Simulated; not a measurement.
Coulomb parameter of the 6d shell of the rutherfordium ion Rf+ in the model configuration [Rn] 5f14 6d2 7s1, as a second difference U = [E(n + 0.25) + E(n - 0.25) - 2 E(n)] / (0.25)^2 with all orbitals relaxed. "Bare": the charge of the atom changes with n. "Screened": the 7s shell takes up the change at fixed total charge, which measures U(6d,6d) + U(7s,7s) - 2 U(6d,7s). Method: scalar-relativistic Kohn-Sham, PBE, spin-unpolarised, spherical densities, finite nucleus; Fermi nuclear charge, rms radius 5.95 fm (estimated from 0.836 A^(1/3) + 0.57 fm); computed with a radial shooting solver on a logarithmic mesh with Libxc functionals. Estimate both.

Answer. U(bare) = 7.730 eV, U(screened by 7s) = 0.209 eV, against the Slater integral F0(6d,6d) = 9.813 eV with frozen orbitals.

Cost: 5 timed runs behind this needed 0.18 to 0.19 s of wall time each (median 0.18 s), on one thread (processor not recorded).
